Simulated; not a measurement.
Values are calculated unless marked as measured or tabulated.
Ds, 110 electrons, occupied as [Hg] 5f14 6p5 6d9 7s1 7p1 (a chosen configuration; the ground configuration is not known). Code: a radial shooting solver on a logarithmic mesh with Libxc functionals. Model: scalar-relativistic Kohn-Sham, r2SCAN, spin-polarised, spherical densities, finite nucleus; open shells are filled with parallel spins first (spin-orbit coupling, left out, can overturn this in heavy ions); meta-GGA in the generalised Kohn-Sham scheme; Fermi nuclear charge, rms radius 6.05 fm (estimated from 0.836 A^(1/3) + 0.57 fm).

Local quantities along the radius. ELF = 1/(1 + alpha^2) is the electron localisation function; alpha = (tau - tau_W)/tau_unif compares the Pauli kinetic energy density with that of the uniform gas (summed over spins). tau is taken from the large components.

r (bohr),ELF,alpha
0.001036,1.000,0.01871
0.001438,0.999,0.02528
0.001997,0.999,0.03642
0.002772,0.997,0.05705
0.003848,0.990,0.09957
0.005342,0.962,0.1979
0.007415,0.835,0.4441
0.01029,0.509,0.9819
0.01429,0.334,1.413
0.01984,0.511,0.9791
0.02754,0.738,0.5962
0.03823,0.676,0.6916
0.05307,0.368,1.310
0.07367,0.515,0.9710
0.1023,0.689,0.6719
0.142,0.365,1.318
0.1971,0.569,0.8701
0.2736,0.658,0.7203
0.3798,0.285,1.582
0.5272,0.640,0.7508
0.7318,0.524,0.9533
1.016,0.441,1.126
1.41,0.515,0.9710
1.958,0.439,1.131
2.718,0.344,1.381
3.773,0.223,1.865
5.237,0.160,2.293
7.27,0.086,3.269
10.09,0.010,9.768
14.01,0.000,67.65

On this mesh the ELF has minima near r = 0.014, 0.053, 0.14, 0.38, 0.87 bohr, which separate the shells, and maxima near 0.033 (0.75), 0.10 (0.69), 0.23 (0.70), 0.53 (0.64), 1.4 (0.51).

The calculation behind this took 0.45 s of wall time on one thread of Arm Neoverse N1. The host was shared with other jobs, which can slow a run.
